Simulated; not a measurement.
Basis-set extrapolation for CH$_{7}$ClSi$_{3}$ (`[SiH3]C1(Cl)[SiH2][SiH2]1`) (PBE0-D4/def2-TZVP geometry, frozen core). Multiplicity 1, RHF reference.

```csv
,def2-TZVPP,def2-QZVPP
HF,-1368.223029,-1368.264237
MP2 correlation,-0.734454,-0.791757
CCSD(T) correlation,-0.843583,not run
```

Energies in hartree. Use E(X) = E(∞) + A·exp(−7.88·√X) for Hartree–Fock and E(X) = E(∞) + B·X^(−2.97) for correlation, with X = 3 and 4, and add CCSD(T) minus MP2 of the smaller set to the MP2 limit.

Q: What is the CCSD(T) energy at the basis-set limit?

A: HF limit: -1368.264237 + (-0.041208) × 0.13774 = -1368.26991. MP2 limit: -0.791757 + (-0.057303) × 0.74074 = -0.83420. Higher-order term: -0.843583 − (-0.734454) = -0.10913. Total: -1369.21324 hartree, 385.0 kJ/mol below CCSD(T)/def2-TZVPP.

Wall times of runs on this molecule (12 atoms): PBE0-D4/def2-TZVPP single point, 4.3 s; CCSD(T)/def2-TZVPP single point, 3.1 min. They ran on 4 threads of Arm Neoverse V2. The hosts were shared, so the times are rough. The program was a development build.
